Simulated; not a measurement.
`C[CH]([AlH2])[GeH3]` and `B[CH](C)[GeH3]` differ in one atom or group.

PBE0-D4/def2-TZVP geometries, multiplicity 1.

Scalar relativity is left out up to krypton.

| property | `C[CH]([AlH2])[GeH3]` |
| --- | --- |
| HOMO energy (ωB97M-V/def2-TZVPP) / eV | -9.63 |
| size of the dipole moment (B3LYP/def2-TZVPP) / D | 1.05 |
| LUMO energy (PBE/def2-TZVPP) / eV | -2.23 |
| LUMO energy (PBE0/def2-TZVPP) / eV | -1.47 |
| LUMO energy (ωB97M-V/def2-TZVPP) / eV | 0.10 |
| size of the dipole moment (ωB97M-V/def2-TZVPP) / D | 1.03 |

What does the change do to each property? (Estimate.)

The program gave:
```
                                          property  `B[CH](C)[GeH3]`  shift
             HOMO energy (ωB97M-V/def2-TZVPP) / eV            -10.21  -0.58
  size of the dipole moment (B3LYP/def2-TZVPP) / D              1.19   0.14
                 LUMO energy (PBE/def2-TZVPP) / eV             -1.86   0.37
                LUMO energy (PBE0/def2-TZVPP) / eV             -0.92   0.55
             LUMO energy (ωB97M-V/def2-TZVPP) / eV              0.93   0.83
size of the dipole moment (ωB97M-V/def2-TZVPP) / D              1.18   0.15
```

With PBE0 the HOMO falls by 0.57 eV and the LUMO rises by 0.55 eV, so the gap widens by about 1.12 eV. PBE moves the HOMO by -0.58 eV and ωB97M-V by -0.58 eV. Dipoles are sizes alone; their direction can turn.

B3LYP here is the variant with VWN-RPA as its local correlation; programs differ in this.

Positive LUMOs are unbound, so they and the gaps depend on the basis.

Wall-clock times of runs on species here (13 atoms): PBE0-D4/def2-TZVPP single point (2 runs), 3.6 to 3.8 s each; wB97M-V/def2-TZVPP single point (2 runs), 15 s each; PBE0-D4/def2-TZVP relaxation (2 runs), 43 to 45 s each. They ran on 4 threads of Arm Neoverse V1 or Arm Neoverse V2. The hosts were shared, so the times are rough. The program was a development build.
